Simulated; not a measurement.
Species: N I. Configuration: [He] 2s2 2p3. Method: Dirac Kohn-Sham, LDA (Slater exchange, Perdew-Wang correlation), spin-unpolarised, spherical densities, finite nucleus; open shells are shared between the two j in proportion to 2j + 1; Fermi nuclear charge, rms radius 2.5582 fm; computed with a radial shooting solver on a logarithmic mesh with Libxc functionals.

Radial electron density D(r) = 4 pi r^2 rho(r):

```
   r/bohr * D(r) (the largest magnitude, 7.3, reaches the edge; | marks zero)
 0.007169 |*
 0.009409 | *
  0.01225 | *
  0.01608 |   *
  0.02094 |     *
  0.02749 |         *
  0.03608 |              *
  0.04698 |                     *
  0.06166 |                              *
  0.08094 |                                        *
   0.1054 |                                                 *
   0.1383 |                                                      *
   0.1801 |                                                    *
   0.2364 |                                           *
   0.3104 |                              *
   0.4041 |                   *
   0.5304 |                *
   0.6963 |                    *
   0.9066 |                        *
     1.19 |                       *
     1.55 |                 *
    2.034 |         *
     2.67 |   *
    3.476 |*
    4.563 *
    5.941 *
    7.799 *
```

D(r) has 2 maxima, at r = 0.149, 0.990 bohr, and minima at 0.506 bohr, inside which lie 2.17 electrons.

Timing: the calculation behind this took 0.04 s of wall time on one thread of Arm Neoverse V2. The host was shared with other jobs.
